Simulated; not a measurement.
Consider the ligand exchange at the Si–C bond: `C=CC([SiH3])=S` + `C=C(N)Br` → `C=C(Br)N[SiH3]` + `C=CC=S`.

Calculated with an electronic-structure code (gas phase, PBE0-D4/def2-TZVP geometries, no zero-point term in ΔE). CCSD(T)/CBS is the MP2 limit (def2-TZVPP, def2-QZVPP) plus CCSD(T) − MP2 in def2-TZVPP, frozen cores. DFT in def2-TZVPP. B3LYP here is the variant with VWN-RPA as its local correlation; programs differ in this. For Br outer-core shells are correlated without core-valence functions, which leaves a few kJ/mol of doubt a bond. Scalar relativity is left out up to krypton. Each species was taken in one conformer, which may not be the lowest.

```csv
level,ΔE (kJ/mol),difference from CCSD(T)/CBS
PBE-D4,-59.1,8.9
PBE0-D4,-63.7,4.3
B3LYP-D4,-69.2,-1.2
ωB97M-V,-67.0,1.0
PBE0,-64.6,3.4
HF/def2-TZVPP,-83.2,-15.2
CCSD/def2-TZVPP,-71.8,-3.8
HF/def2-QZVPP,-84.5,-16.5
MP2/CBS(def2),-68.9,-0.9
CCSD/CBS(def2),-71.2,-3.2
CCSD(T)/CBS,-68.0,0
```

Largest T1 diagnostic among the species: 0.017.

From PBE to PBE0 (25 % exact exchange), in def2-TZVPP and without D4, ΔE moves by −4.4 kJ/mol. In def2-TZVPP, CCSD(T) changes the Hartree–Fock value by +14.6 kJ/mol (the triples alone add +3.2 kJ/mol) and MP2 changes it by +13.8 kJ/mol.

CCSD(T)/CBS has its own doubt, a few kJ/mol and more with outer-core shells, so smaller differences from it don't rank the levels.

Wall-clock times of runs on species here (8 to 11 atoms): PBE-D4/def2-TZVPP single point (4 runs), 2.5 to 3.4 s each; CCSD(T)/def2-TZVPP single point (4 runs), 51 s to 5.9 min each. They ran on 2 to 4 threads of Arm Neoverse V1. The hosts were shared, so the times are rough. The program was a development build.
